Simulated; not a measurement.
`BO[Si](B)(S)Cl` → `BOB` + `S[Si]Cl` at 600 K and 1 bar (silylene formation by 1,1-elimination).

Calculated with an electronic-structure code (gas phase, PBE0-D4/def2-TZVP geometries, no zero-point term in ΔE). CCSD(T)/CBS is the MP2 limit (def2-TZVPP, def2-QZVPP) plus CCSD(T) − MP2 in def2-TZVPP, frozen cores. This one scheme is used for every species. Each species was taken in one conformer, which may not be the lowest. Close contacts that the SMILES don't draw, and that count in the energies: S···B 2.10 Å in `BO[Si](B)(S)Cl`.

```tsv
species	CCSD(T)/CBS energy (Eh)	H − E (kJ/mol)	S (J/(mol·K))
`BO[Si](B)(S)Cl`	-1274.53231	233.1	504.7
`BOB`	-127.21702	160.7	318.5
`S[Si]Cl`	-1147.27659	64.0	339.8
```

H − E and S are ideal-gas, rigid-rotor, harmonic terms from PBE0-D4/def2-TZVP, for one conformer and one mirror image of each species. 1 Eh = 2625.50 kJ/mol, R = 8.31446 J/(mol·K).

Question: By hand: ΔE, ΔH, ΔS and ΔG.

Answer: ΔE = (-127.21702) + (-1147.27659) − (-1274.53231) = 0.03870 Eh = 101.6 kJ/mol. Δ(H − E) = 160.7 + 64.0 − 233.1 = -8.4, so ΔH = 93.2 kJ/mol. ΔS = 318.5 + 339.8 − 504.7 = 153.6 J/(mol·K). ΔG = 93.2 − 600 × (153.6)/1000 = 1.0 kJ/mol.

Question: By hand: the equilibrium constant, and the temperature at which ΔG would vanish if ΔH and ΔS stayed fixed.

Answer: log₁₀ K = −ΔG/(RT ln 10) = -0.1. ΔG = 0 at ΔH/ΔS = 607 K.

The number of gas molecules changes by +1, which sets the sign of ΔS. The sign of ΔG lies within the doubt. A doubt of 5 kJ/mol in ΔE shifts log₁₀ K by 0.4 here. Other conformers and mirror images would add mixing entropy, several J/(mol·K) or more a flexible species. Modes under 60 cm⁻¹, often nearly free rotors, make the harmonic entropy too high. These are equilibria of isolated gas molecules and say nothing of rates. Largest T1 diagnostic: 0.014 (customary marks: 0.02 for closed shells, 0.045 for open ones).

Wall-clock times of runs on species here (4 to 11 atoms): PBE0-D4/def2-TZVPP single point (3 runs), 0.35 to 5.5 s each; CCSD(T)/def2-TZVPP single point (3 runs), 1.2 to 66 s each; PBE0-D4/def2-TZVP relaxation (3 runs), 2.1 to 57 s each; MP2/def2-QZVPP single point, 18 s; PBE0-D4/def2-TZVP vibrational analysis (3 runs), 4.3 s to 2.2 min each; CCSD(T)/def2-QZVPP single point (2 runs), 6.5 to 71 s each. They ran on 4 threads of various AMD EPYC and Intel Xeon processors. The hosts were shared with other jobs. The program was a development build.
